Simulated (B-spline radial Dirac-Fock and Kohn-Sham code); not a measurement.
Level of theory: Dirac-Fock orbitals of the configuration average with a finite nucleus; a B-spline atomic structure program.

**Question.** This computed X-ray form factor belongs to an atom or ion in its tabulated ground configuration. Which?

```tsv
sin θ/λ (Å⁻¹)	f₀
0.5	46.883
0.7	42.669
1	35.545
1.1	33.198
1.8	20.677
2	18.558
2.5	15.145
4	9.392
5	6.779
```

**Answer.** Am⁴³⁺, with 52 electrons in [Kr] 4d10 4f6. f₀ tends to the number of electrons as s goes to zero, which the first rows give only roughly, and the rate of fall reflects the nuclear charge, 95.

**Question.** This computed X-ray form factor belongs to an atom or ion in its tabulated ground configuration. Which?

| sin θ/λ (Å⁻¹) | f₀ |
| --- | --- |
| 0.05 | 72.830 |
| 0.25 | 68.979 |
| 0.3 | 67.349 |
| 0.5 | 59.281 |
| 1 | 39.570 |
| 1.2 | 34.050 |
| 1.4 | 29.611 |
| 1.8 | 22.825 |
| 6 | 5.879 |

**Answer.** Fm²⁷⁺, with 73 electrons in [Xe] 4f14 5d5. f₀ tends to the number of electrons as s goes to zero, which the first rows give only roughly, and the rate of fall reflects the nuclear charge, 100.
